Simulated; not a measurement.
Q: All-electron atom: the actinium ion Ac22+ in [Kr] 4d10 4f14 5s2 5p5. All-electron calculation, Dirac Kohn-Sham, relativistic LDA (MacDonald-Vosko exchange, VWN5 correlation), spin-unpolarised, spherical densities, finite nucleus; open shells fill j = l - 1/2 first; Fermi nuclear charge, rms radius 5.6697 fm. Program: a radial shooting solver on a logarithmic mesh with Libxc functionals.

Spin-orbit splittings of the eigenvalues, e(l+1/2) - e(l-1/2), with zeta = 2 splitting/(2l+1) and mean radii in bohr:

shell  occ.  splitting (eV)  zeta (eV)  <r> j=l-1/2  <r> j=l+1/2
2p        6            3201       2134      0.04855      0.05831
3p        6           733.2      488.8       0.1459       0.1635
3d       10           152.5      61.01       0.1411       0.1463
4p        6           190.3      126.9       0.3359       0.3708
4d       10               ?          ?       0.3677       0.3782
4f       14           9.270      2.649       0.3673       0.3723
5p        5           52.58      35.06       0.6960       0.7526

Estimate the 4d splitting.

A: 35.84 eV (zeta = 14.34 eV).

The calculation behind this needed 0.13 s of wall time on one thread (processor not recorded).
